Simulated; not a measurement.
Input for the program:
Input:
```yaml
crystal:
  periodic: [false, false, false]
  atoms:
    - {symbol: F, position_ang: [1.12450200, -0.56753415, -0.06226815]}
    - {symbol: C, position_ang: [0.00338271, 0.02371929, 0.22782903]}
    - {symbol: F, position_ang: [-1.04777646, -0.70170085, -0.01604693]}
    - {symbol: F, position_ang: [-0.08133632, 1.23690470, -0.23222457]}
    - {symbol: H, position_ang: [0.02120063, 0.14865693, 1.42788267]}
basis:
  gaussian:
    orbitals: def2-SV_P_.json
    fitting: {mean_field: cc-pVTZ-JKFIT, correlation: cc-pVTZ-RIFIT}
total_charge: 1
magnetization: {spin_polarized: true, initial_magnetization: 1}
correlation: {method: mp2}
```
The basis file holds def2-SV(P) in the JSON format of the Basis Set Exchange.

Problem. What does this run give for the SCF-reference <S^2>, MP2 correlation energy, total energy, number of basis functions?

Solution. 
| Property | Result |
|---|---|
| SCF-reference <S^2> | 0.765 |
| MP2 correlation energy | -0.6877 Eh |
| total energy | -336.6704 Eh |
| number of basis functions | 58 |
